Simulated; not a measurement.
Species: Ra3+. Configuration: [Hg] 6p5.

Calculated with a radial shooting solver on a logarithmic mesh with Libxc functionals: scalar-relativistic Kohn-Sham, SCAN, spin-polarised, spherical densities, finite nucleus; open shells are filled with parallel spins first (spin-orbit coupling, left out, can overturn this in heavy ions); meta-GGA in the generalised Kohn-Sham scheme; Fermi nuclear charge, rms radius 5.7211 fm.

Energy parts (hartree):
part                       energy
total                 -24964.9724
kinetic                28832.9805
electron-nucleus      -62685.3010
Hartree                 9324.4302
exchange-correlation    -437.0822

Orbitals (lengths in bohr, moments of r in powers of bohr):
orbital  occ.  eigenvalue (hartree)       <r^4>
1s up       1             -3831.563   2.476e-07
1s down     1             -3831.562   2.476e-07
2s up       1             -706.1775  0.00003459
2s down     1             -706.1767  0.00003459
2p up       3             -595.2623  0.00003026
2p down     3             -595.2611  0.00003026
3s up       1             -176.4128    0.001224
3s down     1             -176.4119    0.001224
3p up       3             -145.1048    0.001420
3p down     3             -145.1037    0.001420
3d up       5             -115.9358    0.001096
3d down     5             -115.9346    0.001096
4s up       1             -44.25071     0.02542
4s down     1             -44.24949     0.02542
4p up       3             -33.96372     0.03469
4p down     3             -33.96260     0.03469
4d up       5             -22.91230     0.04478
4d down     5             -22.91075     0.04477
4f up       7             -11.01389     0.05769
4f down     7             -11.01171     0.05769
5s up       1              -9.93935      0.5076
5s down     1              -9.93860      0.5080
5p down     3              -6.87412      0.8406
5p up       3              -6.87367      0.8433
5d up       5              -3.48041       1.969
5d down     5              -3.47640       1.936
6s up       1              -2.18978       13.44
6s down     1              -2.14715       13.34
6p up       3              -1.46987       27.90
6p down     2              -1.42898       28.56

The highest occupied level is 6p down at -38.884 eV. The density falls to 0.001 e/bohr^3 at r = 3.72 bohr. For comparison, the ionisation energy in NIST's Atomic Spectra Database is 41 eV (theoretical). In exact Kohn-Sham theory the highest level is minus the ionisation energy, but local and semilocal functionals leave it too shallow, through self-interaction and a potential that decays too fast; potentials with the right tail come closer.

Time and hardware: the run behind this needed 0.48 s (wall time) on one thread (processor not recorded).
